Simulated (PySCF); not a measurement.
Members of one series of related molecules.

All values: CAM-B3LYP/def2-SVPD (PySCF) at GFN2-xTB geometries, gas phase, one conformer each. Core orbitals are frozen in the response; Δα² is half the sum of the squared differences of the principal polarisabilities.

Task: Rank by mean static polarisability, lowest first.
A. `FCC(F)([SiH2][SiH2]N)F`
B. `C#CC(F)(F)[SiH2][SiH2]N`
C. `N[SiH2][SiH2]C(F)F`
D. `[SiH2]([SiH2]N)C(F)(F)C=C`

Result: C (11.53 Å³), A (13.27 Å³), B (14.72 Å³), D (15.18 Å³).

Task: Rank by dipole moment, lowest first.
A. `[N:1]#[C:2][C:3]([F:4])([F:5])[SiH2:6][SiH2:7][NH2:8]` with C2–C3–Si6–Si7 72°, C3–Si6–Si7–N8 -173°, Si6–Si7–N8–H -166° and 55°
B. `[CH2:1]=[CH:2][C:3]([F:4])([F:5])[SiH2:6][SiH2:7][NH2:8]` with C1–C2–C3–F4 -141°, C2–C3–Si6–Si7 -178°, C3–Si6–Si7–N8 -53°, Si6–Si7–N8–H -175° and 43°
C. `[NH2:1][SiH2:2][SiH2:3][C:4]([F:5])([F:6])[CH2:7][F:8]` with H–N1–Si2–Si3 -52° and 169°, N1–Si2–Si3–C4 167°, Si2–Si3–C4–F5 -47°, Si3–C4–C7–F8 -22°
D. `[CH3:1][C:2]([F:3])([F:4])[SiH2:5][SiH2:6][NH2:7]` with C1–C2–Si5–Si6 -179°, C2–Si5–Si6–N7 -178°, Si5–Si6–N7–H -170° and 52°
E. `[CH:1]#[C:2][C:3]([F:4])([F:5])[SiH2:6][SiH2:7][NH2:8]` with C2–C3–Si6–Si7 179°, C3–Si6–Si7–N8 178°, Si6–Si7–N8–H -52° and 170°

Result: B (0.95 D), C (1.51 D), D (2.50 D), E (2.82 D), A (4.37 D).

All values together:

| SMILES | change | formula | μ (D) | HOMO (eV) | LUMO (eV) | α (Å³) | Δα (Å³) | electrons | α per electron (Å³) |
| --- | --- | --- | --- | --- | --- | --- | --- | --- | --- |
| N[SiH2][SiH2]C(F)F | parent | CH7F2NSi2 | 2.75 | -8.98 | 0.20 | 11.53 | 2.50 | 66 | 0.175 |
| CC(F)(F)[SiH2][SiH2]N | H on C replaced by CH3 | C2H9F2NSi2 | 2.50 | -8.90 | 0.29 | 13.32 | 3.76 | 74 | 0.180 |
| C#CC(F)(F)[SiH2][SiH2]N | H on C replaced by ethynyl | C3H7F2NSi2 | 2.82 | -8.96 | 0.11 | 14.72 | 7.19 | 78 | 0.189 |
| N[SiH2][SiH2]C(F)(F)CF | H on C replaced by CH2F | C2H8F3NSi2 | 1.51 | -8.94 | 0.34 | 13.27 | 2.99 | 82 | 0.162 |
| N#CC(F)(F)[SiH2][SiH2]N | H on C replaced by CN | C2H6F2N2Si2 | 4.37 | -9.31 | -0.25 | 13.44 | 2.61 | 78 | 0.172 |
| C=CC(F)(F)[SiH2][SiH2]N | H on C replaced by vinyl | C3H9F2NSi2 | 0.95 | -8.81 | 0.14 | 15.18 | 5.84 | 80 | 0.190 |

Conformers: `[NH2:1][SiH2:2][SiH2:3][CH:4]([F:5])[F:6]` with H–N1–Si2–Si3 -169° and 53°, N1–Si2–Si3–C4 -178°, Si2–Si3–C4–F5 59°; `[CH3:1][C:2]([F:3])([F:4])[SiH2:5][SiH2:6][NH2:7]` with C1–C2–Si5–Si6 -179°, C2–Si5–Si6–N7 -178°, Si5–Si6–N7–H -170° and 52°; `[CH:1]#[C:2][C:3]([F:4])([F:5])[SiH2:6][SiH2:7][NH2:8]` with C2–C3–Si6–Si7 179°, C3–Si6–Si7–N8 178°, Si6–Si7–N8–H -52° and 170°; `[NH2:1][SiH2:2][SiH2:3][C:4]([F:5])([F:6])[CH2:7][F:8]` with H–N1–Si2–Si3 -52° and 169°, N1–Si2–Si3–C4 167°, Si2–Si3–C4–F5 -47°, Si3–C4–C7–F8 -22°; `[N:1]#[C:2][C:3]([F:4])([F:5])[SiH2:6][SiH2:7][NH2:8]` with C2–C3–Si6–Si7 72°, C3–Si6–Si7–N8 -173°, Si6–Si7–N8–H -166° and 55°; `[CH2:1]=[CH:2][C:3]([F:4])([F:5])[SiH2:6][SiH2:7][NH2:8]` with C1–C2–C3–F4 -141°, C2–C3–Si6–Si7 -178°, C3–Si6–Si7–N8 -53°, Si6–Si7–N8–H -175° and 43°.

Task: Give the shifts from the parent, `N[SiH2][SiH2]C(F)F`.

Result: 
| SMILES | change in μ (D) | change in HOMO (eV) | change in LUMO (eV) | change in mean α (Å³) |
| --- | --- | --- | --- | --- |
| CC(F)(F)[SiH2][SiH2]N | -0.25 | +0.08 | +0.09 | +1.79 |
| C#CC(F)(F)[SiH2][SiH2]N | +0.07 | +0.02 | -0.09 | +3.19 |
| N[SiH2][SiH2]C(F)(F)CF | -1.24 | +0.04 | +0.14 | +1.74 |
| N#CC(F)(F)[SiH2][SiH2]N | +1.62 | -0.33 | -0.45 | +1.91 |
| C=CC(F)(F)[SiH2][SiH2]N | -1.80 | +0.17 | -0.06 | +3.65 |

Task: How closely does the mean polarisability follow the number of electrons in this set?

Result: The correlation coefficient is 0.75; α per electron runs from 0.162 to 0.190 Å³.

Cost: 6 timed runs behind this (TDDFT CAM-B3LYP/def2-SVPD; inputs of 13 to 17 atoms) took 34 s to 2 min of wall time each (median 65 s), on one thread of Arm Neoverse N1 or Arm Neoverse V2. The hosts were shared with other jobs.
